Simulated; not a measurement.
Species: the polonium ion Po+. Configuration: [Hg] 6p3.

Calculated with a radial shooting solver on a logarithmic mesh with Libxc functionals: scalar-relativistic Kohn-Sham, r2SCAN, spin-polarised, spherical densities, finite nucleus; open shells are filled with parallel spins first (spin-orbit coupling, left out, can overturn this in heavy ions); meta-GGA in the generalised Kohn-Sham scheme; Fermi nuclear charge, rms radius 5.5628 fm.

Energy parts (hartree):
part                       energy
total                 -22187.8088
kinetic                25239.2896
electron-nucleus      -55487.0944
Hartree                 8463.1896
exchange-correlation    -403.1936

Orbitals (lengths in bohr, moments of r in powers of bohr):
orbital	occ.	eigenvalue (hartree)	<r>
1s up	1	-3429.876	0.01554
1s down	1	-3429.873	0.01554
2s up	1	-620.4628	0.06538
2s down	1	-620.4627	0.06538
2p up	3	-529.3597	0.05968
2p down	3	-529.3582	0.05968
3s up	1	-151.2828	0.1686
3s down	1	-151.2819	0.1686
3p up	3	-125.2384	0.1710
3p down	3	-125.2371	0.1710
3d up	5	-99.39058	0.1552
3d down	5	-99.38932	0.1552
4s up	1	-35.69607	0.3700
4s down	1	-35.69352	0.3700
4p up	3	-27.12915	0.3950
4p down	3	-27.12657	0.3950
4d up	5	-17.40147	0.4141
4d down	5	-17.39850	0.4141
4f up	7	-6.74323	0.4291
4f down	7	-6.73977	0.4291
5s up	1	-6.74394	0.8117
5s down	1	-6.73591	0.8123
5p up	3	-4.30761	0.9221
5p down	3	-4.30276	0.9222
5d up	5	-1.56650	1.178
5d down	5	-1.55424	1.165
6s up	1	-0.97234	2.046
6s down	1	-0.87455	1.989
6p up	3	-0.52272	2.589
6p down	0	-0.39882	2.546

The highest occupied level is 6p up at -14.224 eV. Spin moment in Bohr magnetons: 3. The electron density at the nucleus is 3.486e+06 e/bohr^3 (large components only). Summed over all electrons, <r^2> = 61.89 bohr^2, which gives a Langevin (diamagnetic) susceptibility term of -49 x 10^-6 cm^3/mol. The density falls to 0.001 e/bohr^3 at r = 4.31 bohr.

Time and hardware: the run behind this needed 0.22 s of wall time on one thread (processor not recorded).
